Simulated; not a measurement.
Values are calculated unless marked as measured or tabulated.
Species: U II. Configuration: [Rn] 5f3 7s2. Code: a radial shooting solver on a logarithmic mesh with Libxc functionals. Model: Dirac Kohn-Sham, BLYP, spin-unpolarised, spherical densities, finite nucleus; open shells are shared between the two j in proportion to 2j + 1; Fermi nuclear charge, rms radius 5.8571 fm.

Spin-orbit splittings of the eigenvalues, e(l+1/2) - e(l-1/2), with zeta = 2 splitting/(2l+1) and mean radii in bohr:

shell  occ.  splitting (eV)  zeta (eV)  <r> j=l-1/2  <r> j=l+1/2
2p        6            3828       2552      0.04576      0.05599
3p        6           881.8      587.9       0.1382       0.1566
3d       10           179.0      71.60       0.1351       0.1405
4p        6           229.9      153.3       0.3183       0.3549
4d       10           42.29      16.92       0.3517       0.3626
4f       14           11.02      3.148       0.3521       0.3575
5p        6           54.41      36.27       0.6948       0.7741
5d       10           8.064      3.226       0.8683       0.8966
5f        3          0.8458     0.2416        1.446        1.491
6p        6           8.977      5.985        1.645        1.879
6d        0          0.6202     0.2481        2.820        2.954
7p        0           1.014     0.6757        4.498        5.071

Run time: the run behind this took 0.21 s on one thread (processor not recorded).
